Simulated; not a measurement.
Q: Isoelectronic series with 60 electrons, each ion in its NIST ground configuration. Method: scalar-relativistic Kohn-Sham, BLYP, spin-unpolarised, spherical densities, point nucleus; computed with a radial shooting solver on a logarithmic mesh with Libxc functionals. Total energies (hartree) and orbital eigenvalues (hartree):

ion            configuration  E (hartree)         4f         4d
Nd              [Xe] 4f4 6s2   -9624.7538   -0.05608   -4.27698
Tb5+   [Kr] 4d10 4f7 5s2 5p5  -11703.8091   -2.59664   -7.97674
Yb10+     [Kr] 4d10 4f12 5s2  -14030.0971   -6.35774  -12.92623
Re15+     [Kr] 4d10 4f12 5s2  -16615.7602  -12.87086  -20.83945
Hg20+     [Kr] 4d10 4f13 5s1  -19468.9513  -20.70956  -30.10652
At25+         [Kr] 4d10 4f14  -22605.9689  -30.03822  -40.92826
Th30+         [Kr] 4d10 4f14  -26040.7088  -41.45285  -53.87863
Fm40+         [Kr] 4d10 4f14  -33898.6126  -69.12396  -84.80865

Estimate the row of Am35+ ([Kr] 4d10 4f14).

A: E (hartree) -29795.6279; 4f -54.48689; 4d -68.50643.

Run times: 9 timed runs behind this needed 0.16 to 0.2 s of wall time each (median 0.18 s), on one thread (processor not recorded).
